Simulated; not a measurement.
praseodymium atom (Pr), quartet (core potentials on Pr).

Input for the program:
Input:
```yaml
crystal:
  periodic: [false, false, false]
  atoms:
    - {symbol: Pr, position_ang: [0.00000000, 0.00000000, 0.00000000]}
basis:
  gaussian:
    orbitals: def2-SVP
hamiltonian:
  xc: pbe0
magnetization: {spin_polarized: true, initial_magnetization: 3}
```

Task: What does this run give for the number of basis functions, total energy?

Result: 
```json
{
  "number_of_basis_functions": "78",
  "total_energy": "-516.828037 Ha"
}
```

Task: Roughly what does it cost on one core?

Result: about 11 core-seconds (a rough figure).
